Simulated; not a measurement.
Results of a calculation; reference values are marked as such.
Spin polarisation of the 5f2 shell in Pa. Start: [Rn] 5f(up 1, down 1) 6d(up 0.5, down 0.5) 7s2; electrons of 5f are moved from spin down to spin up, other shells keep equal spins. Code: a radial shooting solver on a logarithmic mesh with Libxc functionals. Model: scalar-relativistic Kohn-Sham, BLYP, spin-polarised, spherical densities, finite nucleus; Fermi nuclear charge, rms radius of each element as measured or else 0.836 A^(1/3) + 0.57 fm. Estimate the energy gained and the exchange splitting at a moment of 2 Bohr magnetons.

Answer. At moment 2 the spin-polarisation energy is -0.474 eV and the 5f exchange splitting 0.943 eV, that is 0.471 eV per Bohr magneton; E = -I m^2/4 would give I = 0.474 eV.

Timing: two timed runs behind this needed 0.45 s of wall time each, on one thread (processor not recorded).
